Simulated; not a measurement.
Consider the ligand exchange at a Ge–C bond: `CC#[C][GeH2][OH]` + `N[SiH](O)Cl` → `[OH][GeH2][NH][SiH](O)Cl` + `C#CC`.

Computed with an electronic-structure code on PBE0-D4/def2-TZVP structures; ΔE is electronic, products minus reactants. CCSD(T)/CBS adds triple-zeta CCSD(T) − MP2 to the extrapolated MP2 energy (def2 sets, frozen cores). This one scheme is used for every species. Functionals use def2-TZVPP. For Ge outer-core shells are correlated without core-valence functions, which leaves a few kJ/mol of doubt a bond. Scalar relativity is left out up to krypton. Each species was taken in one conformer, which may not be the lowest.

| species | PBE0-D4 energy (Eh) |
| --- | --- |
| `CC#[C][GeH2][OH]` | -2269.71407 |
| `N[SiH](O)Cl` | -881.88972 |
| `[OH][GeH2][NH][SiH](O)Cl` | -3035.05683 |
| `C#CC` | -116.55078 |

Work out ΔE.

ΔE = (-3035.05683) + (-116.55078) − (-2269.71407) − (-881.88972) = -0.00382 Eh = -10.0 kJ/mol. CCSD(T)/CBS gives -13.6 kJ/mol.

Largest T1 diagnostic among the species: 0.012.

In def2-TZVPP, CCSD(T) changes the Hartree–Fock value by −8.4 kJ/mol (the triples alone add −1.3 kJ/mol) and MP2 changes it by −6.8 kJ/mol. The D4 term adds −9.4 kJ/mol with B3LYP and −5.2 kJ/mol with PBE0; it sums over pairs of atoms, weighted by their polarisabilities, and B3LYP, whose exchange is more repulsive, gets the larger term.

B3LYP here is the variant with VWN-RPA as its local correlation; programs differ in this.

Wall-clock times of runs on species here (7 to 12 atoms): PBE0-D4/def2-TZVPP single point (4 runs), 0.75 to 4.1 s each on 2 to 4 threads, plus one NVIDIA H100 GPU for one of the runs; PBE0-D4/def2-TZVP vibrational analysis (2 runs), 21 s to 2.2 min each on 2 to 4 threads. They ran on various AMD EPYC and Arm Neoverse processors (where recorded). Some hosts and some GPUs were shared, and the program was a development build.
